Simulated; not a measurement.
Results of a calculation; reference values are marked as such.
Species: neutral roentgenium. Configuration: [Rn] 5f13.5 6d9.5 7s2 (fractional occupations, a model configuration). Code: a radial shooting solver on a logarithmic mesh with Libxc functionals. Model: Dirac Kohn-Sham, BLYP, spin-unpolarised, spherical densities, finite nucleus; open shells fill j = l - 1/2 first; Fermi nuclear charge, rms radius 6.05 fm (estimated from 0.836 A^(1/3) + 0.57 fm).

Normalised radial functions P(r) = r R(r) (large component), r in bohr:

| r | 6p3/2 | 6d3/2 | 6d5/2 |
|---|---|---|---|
| 0.0005249 | 0.0009 | 0.0000 | 0.0000 |
| 0.0007172 | 0.0017 | 0.0000 | 0.0000 |
| 0.0009797 | 0.0029 | 0.0001 | 0.0000 |
| 0.001338 | 0.0050 | 0.0002 | 0.0000 |
| 0.001829 | 0.0086 | 0.0003 | 0.0001 |
| 0.002498 | 0.0146 | 0.0006 | 0.0002 |
| 0.003413 | 0.0245 | 0.0011 | 0.0004 |
| 0.004662 | 0.0402 | 0.0023 | 0.0010 |
| 0.00637 | 0.0643 | 0.0045 | 0.0022 |
| 0.008702 | 0.0988 | 0.0090 | 0.0051 |
| 0.01189 | 0.1434 | 0.0178 | 0.0111 |
| 0.01624 | 0.1913 | 0.0342 | 0.0234 |
| 0.02219 | 0.2234 | 0.0630 | 0.0465 |
| 0.03031 | 0.2053 | 0.1080 | 0.0850 |
| 0.04141 | 0.0990 | 0.1656 | 0.1384 |
| 0.05657 | -0.0951 | 0.2125 | 0.1893 |
| 0.07729 | -0.2770 | 0.1977 | 0.1925 |
| 0.1056 | -0.2513 | 0.0661 | 0.0906 |
| 0.1442 | 0.0726 | -0.1579 | -0.1127 |
| 0.1971 | 0.3986 | -0.2937 | -0.2673 |
| 0.2692 | 0.2194 | -0.1244 | -0.1552 |
| 0.3649 | -0.3703 | 0.2578 | 0.1913 |
| 0.4985 | -0.5525 | 0.4249 | 0.4012 |
| 0.681 | 0.1294 | 0.0621 | 0.1297 |
| 0.9303 | 0.9202 | -0.5321 | -0.4204 |
| 1.271 | 1.0315 | -0.8573 | -0.7844 |
| 1.736 | 0.6184 | -0.7766 | -0.7768 |
| 2.372 | 0.2218 | -0.4978 | -0.5471 |
| 3.241 | 0.0463 | -0.2402 | -0.2975 |
| 4.427 | 0.0050 | -0.0862 | -0.1255 |
| 6.048 | 0.0002 | -0.0212 | -0.0385 |
| 8.263 | 0.0000 | -0.0031 | -0.0077 |

6p3/2: eigenvalue -50.469 eV, 4 radial nodes at r = 0.0491, 0.136, 0.303, 0.651 bohr, <r> = 1.25 bohr, 90 % of the charge inside 1.79 bohr. 6d3/2: eigenvalue -9.507 eV, 3 radial nodes at r = 0.117, 0.299, 0.704 bohr, <r> = 1.71 bohr, 90 % of the charge inside 2.60 bohr. 6d5/2: eigenvalue -6.553 eV, 3 radial nodes at r = 0.123, 0.312, 0.736 bohr, <r> = 1.87 bohr, 90 % of the charge inside 2.90 bohr.

The calculation behind this took 0.16 s (wall time) on one thread (processor not recorded).
